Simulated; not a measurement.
Species: Pr57+. Configuration: [He].

All-electron calculation, Dirac Kohn-Sham, PBE, spin-unpolarised, spherical densities, finite nucleus; Fermi nuclear charge, rms radius 4.8919 fm. Program: a radial shooting solver on a logarithmic mesh with Libxc functionals.

Energy parts (eV):
total: -98472.01
kinetic: 109016.03
electron-nucleus: -208574.43
Hartree: 2147.12
exchange-correlation: -1060.73

Orbitals (lengths in bohr, moments of r in powers of bohr; <r^-3> diverges for s and p1/2; r(90%) holds 90 % of the orbital's charge):
orbital  occ.  eigenvalue (eV)  <r^-3>  r(90%)      <r^2>
1s1/2       2        -48306.85       -  0.0432  0.0007792
2s1/2       0        -11992.17       -   0.148    0.01093
2p1/2       0        -11895.55       -   0.130   0.007730
2p3/2       0        -11319.04    8905   0.137   0.008725

The highest occupied level is 1s1/2 at -48307 eV. The density falls to 0.001 e/bohr^3 at r = 0.16 bohr. For comparison, the ionisation energy in NIST's Atomic Spectra Database is 48571.7 eV (theoretical). In exact Kohn-Sham theory the highest level is minus the ionisation energy, but local and semilocal functionals leave it too shallow, through self-interaction and a potential that decays too fast; potentials with the right tail come closer. The electron density at the nucleus is 3.608e+05 e/bohr^3. Summed over all electrons, <r^2> = 0.001558 bohr^2, which gives a Langevin (diamagnetic) susceptibility term of -0.00123 x 10^-6 cm^3/mol.

Cost: the run behind this took 0.03 s of wall time on one thread (processor not recorded).
